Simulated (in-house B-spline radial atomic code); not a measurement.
Orbital energies and mean radii along the 4-electron series, configuration [He] 2s2. The effective charge is n√(-2ε), a non-relativistic measure. Computed with a radial B-spline atomic code at the basis-set limit: non-relativistic Hartree-Fock, average of the configuration, point nuclei.

For ions that NIST doesn't list, the configuration is carried over from the isoelectronic series.

This level leaves out relativity, spin-orbit splitting included, which matters for heavy ions.

```
   ion    Z  energy of 2s (Eh)  mean radius of 2s (bohr)  energy of 1s (Eh)  mean radius of 1s (bohr)  effective charge of 2s
 Fm96+  100           -1195.64                  0.060924           -4898.47                  0.015061                  97.802
 Md97+  101           -1220.22                  0.060312           -4997.95                  0.014911                  98.802
 No98+  102           -1245.05                  0.059712           -5098.42                  0.014764                  99.802
 Lr99+  103                  ?                         ?                  ?                         ?                       ?
Rf100+  104           -1295.45                  0.058546           -5302.38                  0.014479                   101.8
Db101+  105                  ?                         ?                  ?                         ?                       ?
Sg102+  106           -1346.85                  0.057426           -5510.33                  0.014205                   103.8
Bh103+  107                  ?                         ?                  ?                         ?                       ?
Hs104+  108           -1399.26                  0.056347           -5722.29                  0.013941                   105.8
Mt105+  109           -1425.83                  0.055823           -5829.76                  0.013812                   106.8
Ds106+  110           -1452.66                  0.055308           -5938.24                  0.013686                   107.8
Rg107+  111           -1479.74                  0.054803           -6047.72                  0.013563                   108.8
Cn108+  112           -1507.06                  0.054307           -6158.19                  0.013441                   109.8
Fl110+  114           -1562.47                  0.053341           -6382.15                  0.013204                   111.8
Mc111+  115           -1590.54                  0.052871           -6495.63                  0.013089                   112.8
Lv112+  116           -1618.87                  0.052409            -6610.1                  0.012976                   113.8
Ts113+  117           -1647.45                  0.051955           -6725.58                  0.012865                   114.8
Og114+  118           -1676.27                  0.051509           -6842.06                  0.012755                   115.8
```

Problem. Fill in the row of Lr99+.

Solution. energy of 2s (Eh): -1270.12; mean radius of 2s (bohr): 0.059123; energy of 1s (Eh): -5199.9; mean radius of 1s (bohr): 0.01462; effective charge of 2s: 100.8.

Problem. Fill in the row of Db101+.

Solution. energy of 2s (Eh): -1321.03; mean radius of 2s (bohr): 0.057981; energy of 1s (Eh): -5405.85; mean radius of 1s (bohr): 0.014341; effective charge of 2s: 102.8.

Problem. Fill in the row of Bh103+.

Solution. energy of 2s (Eh): -1372.93; mean radius of 2s (bohr): 0.056881; energy of 1s (Eh): -5615.81; mean radius of 1s (bohr): 0.014072; effective charge of 2s: 104.8.

Problem. How does the screening of 2s change?

Solution. Z less the effective charge goes from 2.20 at Z = 100 to 2.20 at Z = 118.

Time and hardware: 18 timed runs behind this took 0.01 to 0.05 s of wall time each (median 0.02 s), on one thread (processor not recorded).
